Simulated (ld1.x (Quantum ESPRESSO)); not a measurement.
Logarithmic derivatives: Np, PAW

* Element: neptunium
* Generator: ld1.x (Quantum ESPRESSO) 7.5
* Type: PAW
* Functional: PBE
* Relativity: fully relativistic
* Frozen core: [Xe] 4f14 5d10
* Valence charge: 15
* Reference configuration: 5f4 6s2 6p6 6d1 7s1.75 7p0.25
* Partial waves: 6s (bound): rcut 1.80, rcutus 2.10 bohr; 7s (bound): rcut 1.80, rcutus 2.10 bohr; 6p (bound): rcut 2.35, rcutus 3.25 bohr; 7p (bound): rcut 2.35, rcutus 3.25 bohr; 6d (bound): rcut 2.75, rcutus 3.30 bohr; 6d channel at 0.15 Ry: rcut 2.75, rcutus 3.30 bohr; 5f (bound): rcut 1.60, rcutus 2.00 bohr; 5f channel at 0.5 Ry: rcut 1.60, rcutus 2.00 bohr
* Local potential: all-electron potential smoothed inside 2.65 bohr (lloc = -1)
* Core correction: Bessel-smoothed model core inside 1.70 bohr
* Augmentation charge: BESSEL, radius 1.15 bohr

Open shells are filled in proportion to 2j + 1 (rel_dist='average').

The phase is arctan(r·u′/u) with u = r·R(r), unwrapped; energies in Ry, scanned from -6 to 5 Ry. A pole is an energy at which the radial function vanishes at the test radius. The pseudo phase is shifted by a multiple of π to meet the all-electron one at the reference energy, and phase errors are pseudo minus all-electron; the curves can meet again beyond the range given. Levels narrower than the energy grid can be missing from the lists of poles.

| channel | radius (bohr) | reference energy (Ry) | poles, all-electron | poles, pseudo | unbroken range about the reference energy with phases within 0.05 rad | phase error 1 Ry above the reference energy (rad) |
| --- | --- | --- | --- | --- | --- | --- |
| s | 3.62 | -0.33 | -3.67, 0.93 | -3.67, 0.99, 1.61 | below 1.3 | +0.005 |
| p1/2 | 3.62 | -0.13 | -2.29, 1.71 | -2.29, 1.48, 4.83 | below 1.7 | -0.019 |
| p3/2 | 3.62 | -0.09 | -1.54, 2.32 | -2.58, -1.55, 2.08 | -2.5 to 0.5 | -0.040 |
| d3/2 | 3.62 | -0.21 | 0.22, 4.00 | 0.22, 3.68 | below 1.7 | -0.000 |
| d5/2 | 3.62 | -0.17 | 0.32, 4.17 | 0.32, 3.55 | below 1.6 | -0.001 |
| f5/2 | 3.62 | -0.37 | -0.34, 2.51 | -0.34, 2.52 | below 4.1 | +0.000 |
| f7/2 | 3.62 | -0.30 | -0.26, 2.56 | -0.26, 2.56 | below 4.2 | +0.000 |

The ghost test of this file was not conclusive.

Phases in the f7/2 channel:

```tsv
E (Ry)	all-electron	pseudo
-6.00	1.461	1.461
-5.48	1.456	1.456
-4.96	1.451	1.451
-4.44	1.444	1.444
-3.92	1.437	1.437
-3.40	1.428	1.428
-2.88	1.417	1.417
-2.36	1.403	1.403
-1.84	1.384	1.384
-1.32	1.356	1.356
-0.80	1.303	1.303
-0.28	-1.459	-1.459
0.24	-1.931	-1.931
0.76	-2.310	-2.310
1.28	-3.912	-3.911
1.80	-4.512	-4.512
2.32	-4.669	-4.668
2.84	-4.757	-4.756
3.36	-4.843	-4.839
3.88	-4.993	-4.979
4.40	-5.734	-5.569
4.92	-7.434	-7.356
```

Run time: the calculation behind this needed 4 s on one thread (processor not recorded).
